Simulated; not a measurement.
`[GeH3][CH]1C=N1` + `[SiH3]S` → `[SiH3][S][GeH3]` + `C1=NC1` at 298.15 K and 1 bar (ligand exchange at a Ge–C bond).

Gas-phase electronic energies from the program, PBE0-D4/def2-TZVP geometries. CBS: MP2 limit from def2 TZ/QZ plus the TZ coupled-cluster correction, frozen cores. For Ge outer-core shells are correlated without core-valence functions, which leaves a few kJ/mol of doubt a bond. Scalar relativity is left out up to krypton.

```tsv
species	CCSD(T)/CBS energy (Eh)	H − E (kJ/mol)	S (J/(mol·K))
`[GeH3][CH]1C=N1`	-2209.82376	170.5	318.4
`[SiH3]S`	-689.27336	102.7	272.7
`[SiH3][S][GeH3]`	-2766.60510	152.3	352.5
`C1=NC1`	-132.51911	129.6	245.4
```

H − E and S are ideal-gas, rigid-rotor, harmonic terms from PBE0-D4/def2-TZVP, for one conformer and one mirror image of each species. 1 Eh = 2625.50 kJ/mol, R = 8.31446 J/(mol·K).

Question: By hand: ΔE, ΔH, ΔS and ΔG.

Answer: ΔE = (-2766.60510) + (-132.51911) − (-2209.82376) − (-689.27336) = -0.02709 Eh = -71.1 kJ/mol. Δ(H − E) = 152.3 + 129.6 − 170.5 − 102.7 = 8.7, so ΔH = -62.4 kJ/mol. ΔS = 352.5 + 245.4 − 318.4 − 272.7 = 6.8 J/(mol·K). ΔG = -62.4 − 298.15 × (6.8)/1000 = -64.4 kJ/mol.

Question: By hand: the equilibrium constant, and the temperature at which ΔG would vanish if ΔH and ΔS stayed fixed.

Answer: log₁₀ K = −ΔG/(RT ln 10) = 11.3. ΔH and −TΔS have one sign here, so there is no such temperature.

The number of gas molecules stays the same, so ΔS is small and ΔH decides. A doubt of 5 kJ/mol in ΔE shifts log₁₀ K by 0.9 here. Other conformers and mirror images would add mixing entropy, several J/(mol·K) or more a flexible species. Modes under 60 cm⁻¹, often nearly free rotors, make the harmonic entropy too high. These are equilibria of isolated gas molecules and say nothing of rates. Largest T1 diagnostic: 0.012 (customary marks: 0.02 for closed shells, 0.045 for open ones).

ΔS is within the doubt of such terms, so its sign, and with it that verdict, could turn.

Wall-clock times of runs on species here (6 to 9 atoms): PBE0-D4/def2-TZVP relaxation (4 runs), 7 to 54 s each; PBE0-D4/def2-TZVP vibrational analysis (4 runs), 28 s to 3 min each. They ran on 2 threads of Arm Neoverse V1 (where recorded). Some hosts were shared, and the program was a development build.
